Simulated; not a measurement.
Consider the substitution at a C–S bond: `CS[CH2][ZnH]` + `OB(Br)Br` → `COB(Br)Br` + `S[CH2][ZnH]`.

Calculated with an electronic-structure code (gas phase, PBE0-D4/def2-TZVP geometries, no zero-point term in ΔE). CBS: MP2 limit from def2 TZ/QZ plus the TZ coupled-cluster correction, frozen cores. Functionals use def2-TZVPP. For Br outer-core shells are correlated without core-valence functions, which leaves a few kJ/mol of doubt a bond. Scalar relativity is left out up to krypton. Each species was taken in one conformer, which may not be the lowest.

```csv
level,ΔE (eV)
r2SCAN-D4,0.50
PBE-QIDH,0.50
PBE0,0.49
LC-ωPBE,0.47
CCSD/def2-SVP,0.36
SCS-MP2/def2-QZVPP,0.48
MP2/CBS(def2),0.55
CCSD/CBS(def2),0.47
```

Q: What does CCSD(T)/CBS give? (An estimate is asked.)

A: Computed: +0.49 eV. The listed levels differ from it by 0.01, 0.01, 0.00, -0.02, -0.13, -0.01, 0.06, -0.02 eV.

Largest T1 diagnostic among the species: 0.014.

In def2-TZVPP, CCSD(T) changes the Hartree–Fock value by +0.10 eV (the triples alone add +0.02 eV) and MP2 by +0.16 eV. Leaving LDA and LC-ωPBE aside and taking each functional with its dispersion term where it has one, the values, not all of them listed here, spread over 0.11 eV, from CAM-B3LYP-D4 to revPBE-D4. At CCSD(T), def2-SVP lies −0.12 eV from the extrapolated value and def2-TZVPP −0.03 eV.

Wall times of runs on species here (5 to 10 atoms): revPBE-D4/def2-TZVPP single point (4 runs), 1.4 to 2.7 s each; CAM-B3LYP-D4/def2-TZVPP single point (4 runs), 2.5 to 4.4 s each; CCSD(T)/def2-SVP single point (2 runs), 5.5 to 11 s each; CCSD(T)/def2-TZVPP single point (2 runs), 62 s to 2.5 min each. They ran on 2 to 4 threads of Arm Neoverse V1 (where recorded). Some hosts were shared with other jobs. The program was a development build.
